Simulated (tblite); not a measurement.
C$_{3}$H$_{12}$InN, triplet, at the geometry of the source list (GFN-xTB shapes and energies of metal compounds can be far from the true ones) (a higher spin typed on purpose: for a closed-shell molecule this is an excited state); GFN1-xTB run with tblite.

The tblite input:
```
$ tblite run mol.xyz --method gfn1 --charge 0 --spin 2 --efield 0,0,0.1 --json tblite.json --no-restart

# file mol.xyz
17

In    -0.36000000     0.18810000     0.29800000
C      0.12560000     2.32290000    -0.14480000
H      0.98950000     2.39300000    -0.80540000
H      0.35610000     2.86060000     0.77390000
H     -0.71390000     2.82020000    -0.62830000
C      0.44670000    -0.74900000     2.15760000
H      0.91170000    -0.00080000     2.79870000
H      1.19310000    -1.50580000     1.91710000
H     -0.35250000    -1.22910000     2.72050000
C     -2.04650000    -0.80280000    -0.78000000
H     -2.80280000    -0.07210000    -1.06270000
H     -2.51910000    -1.55460000    -0.14920000
H     -1.69210000    -1.29230000    -1.68690000
N      1.42470000    -0.74480000    -1.19300000
H      1.55370000    -1.73630000    -1.01910000
H      2.30870000    -0.27480000    -1.02700000
H      1.17710000    -0.62230000    -2.16950000
```

What the program printed (banner, timings and long lists left out):

```
xTB calculator
 | screened Coulomb repulsion
 | Coulomb electrostatics
 |  * isotropic Klopman-Ohno-Mataga-Nishimoto electrostatics
 |  * onsite third-order electrostatics
 | DFT-D3(BJ) dispersion correction
 | Interactions (1)
 | [1] electric field

halogen bonding energy    0.0000000000000E+00 Eh
repulsion energy          2.1841836233400E-01 Eh
dispersion energy        -5.4382458820501E-03 Eh
interaction energy        0.0000000000000E+00 Eh
number of electrons       3.2000000000000E+01 e
integral cutoff           4.0000000000000E+01 bohr

------------------------------------------------------------
  cycle        total energy    energy error   density error
------------------------------------------------------------
      1     -17.29557368767  -1.7508554E+01   3.3261718E-01
      2     -17.28324375168   1.2329936E-02   1.9781196E-01
      3     -17.24047913467   4.2764617E-02   1.2163602E-01
      4     -17.29667555009  -5.6196415E-02   6.1984715E-02
      5     -17.31952364394  -2.2848094E-02   3.5437612E-02
      6     -17.31847002124   1.0536227E-03   3.4733218E-02
      7     -17.32074236947  -2.2723482E-03   3.1784961E-02
      8     -17.33217378482  -1.1431415E-02   6.2624169E-03
      9     -17.33147253077   7.0125405E-04   9.8094814E-03
     10     -17.33254250610  -1.0699753E-03   1.2879763E-03
     11     -17.33239505675   1.4744935E-04   3.8278457E-03
     12     -17.33256068838  -1.6563163E-04   2.1410628E-04
     13     -17.33256085627  -1.6788539E-07   1.7361236E-04
     14     -17.33256114756  -2.9129279E-07   6.9052915E-05
     15     -17.33256119701  -4.9454471E-08   1.8573950E-05
------------------------------------------------------------

electronic energy        -1.7545541313466E+01 Eh
total energy             -1.7332561197014E+01 Eh

Post processing:
 | Mayer-Wiberg bond orders

[Info] JSON dump of results written to 'tblite.json'
```
